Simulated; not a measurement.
Two structures of C2H8BNO, singlet, reached by relaxing down either side of one saddle point (PBE0-D4/def2-TZVP). Energies are electronic, without zero-point energy. Computed with an electronic-structure code (basis: def2-TZVPP and def2-QZVPP); correlated methods freeze the cores. Extrapolation: Hartree–Fock as exp(−7.88 √X), correlation as X^−2.97. First:

```
13
angstrom
B -0.5007 1.0043 0.9040
N -0.0562 0.1006 -0.0785
C 0.6125 -1.1467 0.1802
C -0.2428 0.3638 -1.4836
O -0.3616 0.8290 2.2543
H 0.0781 0.0160 2.5120
H -1.0452 2.0104 0.5497
H 0.0456 -1.9938 -0.2255
H 1.6098 -1.1660 -0.2765
H 0.7402 -1.3222 1.2499
H -0.8459 -0.4203 -1.9587
H 0.7183 0.4074 -2.0115
H -0.7520 1.3176 -1.6158
```

Second:

```
13
angstrom
B -0.9652 0.6883 1.1753
N 0.2877 0.1732 0.1746
C 0.4451 -1.2827 0.2240
C 0.1257 0.6806 -1.1902
O -0.6203 1.4202 2.1254
H 1.0808 0.6254 0.6238
H -1.9867 0.2092 0.7304
H -0.4830 -1.7445 -0.1152
H 1.2678 -1.6151 -0.4135
H 0.6316 -1.5855 1.2540
H -0.8162 0.3046 -1.5916
H 0.9472 0.3574 -1.8342
H 0.0856 1.7691 -1.1628
```

Q: Which bonds change from the first to the second?

A: C₂H₈BNO ([CH3][N]([CH3])[BH][OH]) → BHO ([BH][O]) + C₂H₇N (CNC) (still joined by a long B–N bond); bonds formed: N2–H6; bonds broken: O5–H6; bonds weakened to dative contacts: B1–N2.

Q: Give the saddle point's structure and its height above each. (To be estimated.)

A: The calculation gives: 194.0 kJ/mol above the first and 86.5 kJ/mol above the second (CCSD(T) at an estimated basis limit (MP2 extrapolated from triple and quadruple zeta, plus CCSD(T) − MP2 in triple zeta)).
B1  (-0.904, 0.664, 1.127)
N2  (0.154, 0.110, 0.118)
C3  (0.425, -1.319, 0.169)
C4  (0.108, 0.636, -1.238)
O5  (-0.153, 1.364, 1.930)
H6  (0.646, 0.853, 1.039)
H7  (-2.078, 0.435, 1.073)
H8  (-0.358, -1.892, -0.340)
H9  (1.382, -1.540, -0.312)
H10  (0.477, -1.646, 1.209)
H11  (-0.692, 0.167, -1.821)
H12  (1.059, 0.455, -1.747)
H13  (-0.068, 1.713, -1.208)
(Å)

T1 diagnostic: at most 0.015.

Labels in which every atom is bracketed show which atoms are joined, not bond orders.

For scale, one of the runs: CCSD(T)/def2-TZVPP, 267 basis functions, launched by `dft run in.yaml --threads 8 --pin off --events-out ev --progress --plain --max-ram 19148MiB`. The run took 91 s on 8 CPU threads of an Intel Xeon Platinum 8488C (shared host), with 7.3 GiB of host memory at its peak.
